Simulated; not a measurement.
The nuclear charge of the californium ion Cf2+ is varied continuously with 96 electrons held in [Rn] 5f10. Method: Dirac Kohn-Sham, PBE, spin-unpolarised, spherical densities, point nucleus; open shells fill j = l - 1/2 first; computed with a radial shooting solver on a logarithmic mesh with Libxc functionals. By the Hellmann-Feynman theorem dE/dZ = E(electron-nucleus)/Z, the electronic potential at the nucleus.

| Z | E (hartree) | E(electron-nucleus)/Z (hartree) | HOMO | e(HOMO) (eV) | <r> HOMO (bohr) |
|---|---|---|---|---|---|
| 97 | -32228.9312 | -871.093 | 5f7/2 | -4.865 | 1.385 |
| 97.25 | -32447.2371 | -875.356 | 5f7/2 | -7.591 | 1.326 |
| 97.5 | -32666.6106 | -879.634 | 5f7/2 | -10.595 | 1.281 |
| 97.75 | -32887.0555 | -883.928 | 5f7/2 | -13.823 | 1.244 |
| 98 | -33108.5761 | -888.240 | 5f7/2 | -17.243 | 1.211 |
| 98.25 | -33331.1770 | -892.570 | 5f7/2 | -20.837 | 1.183 |
| 98.5 | -33554.8630 | -896.921 | 5f7/2 | -24.588 | 1.157 |
| 98.75 | -33779.6393 | -901.292 | 5f7/2 | -28.487 | 1.134 |
| 99 | -34005.5109 | -905.685 | 5f7/2 | -32.524 | 1.113 |

The central difference of E at Z = 98 is -888.243 hartree, to compare with the third column; the second derivative is -17.3 hartree.

Timing: 9 timed runs behind this needed 0.23 to 0.28 s of wall time each (median 0.23 s), on one thread (processor not recorded).
